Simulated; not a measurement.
Results of a calculation; reference values are marked as such.
Ionisation of the protactinium ion Pa+, [Rn] 5f2 7s2, to Pa2+, [Rn] 5f2 6d1, under several functionals. Dirac Kohn-Sham, spin-unpolarised, spherical densities, finite nucleus; open shells are shared between the two j in proportion to 2j + 1; a radial shooting solver on a logarithmic mesh with Libxc functionals.

| functional | E(Pa+) (hartree) | Exc (hartree) | IE (eV) | -e(HOMO) (eV) | <r> HOMO (bohr) | IE error (eV) |
|---|---|---|---|---|---|---|
| PBE | -27286.1936 | -468.6597 | 13.011 | 9.077 | 1.582 | +1.111 |
| XLYP | -27288.7923 | -471.2737 | 13.161 | 8.849 | 1.588 | +1.261 |
| LDA (Slater exchange, Perdew-Zunger correlation) | -27272.4772 | -454.8307 | 13.336 | 9.269 | 1.583 | +1.436 |
| LDA (Slater exchange, VWN5 correlation) | -27272.5013 | -454.8550 | 13.326 | 9.276 | 1.582 | +1.426 |
| BLYP | -27287.4719 | -469.9419 | 13.126 | 8.832 | 1.588 | +1.226 |
| AM05 | -27273.0879 | -455.4475 | 12.948 | 9.118 | 1.579 | +1.048 |
| LDA (Slater exchange, Perdew-Wang correlation) | -27272.4644 | -454.8176 | 13.329 | 9.272 | 1.583 | +1.429 |
| exchange-only LDA | -27262.8701 | -445.1351 | 12.563 | 7.881 | 1.603 | +0.663 |
| OLYP | -27295.0428 | -477.7622 | 12.567 | 9.186 | 1.558 | +0.667 |

NIST Atomic Spectra Database: 11.9 eV (semi-empirical). Closest: exchange-only LDA. The Delta-SCF values span 0.77 eV, the total energies 32.17 hartree. The highest occupied level is 5f7/2. Spin polarisation and multiplet splitting are left out, so open shells lie too high by an amount that depends on their filling. Sharing an open shell by 2j + 1 raises it above the true ground level by a part of the spin-orbit splitting, which enters the differences from NIST.

Beside tabulated values, note that spin-unpolarised runs miss the spin-polarisation part of the exchange energy of open shells.

Time and hardware: 18 timed runs behind this needed 0.31 to 0.36 s of wall time each (median 0.34 s), on one thread (processor not recorded).
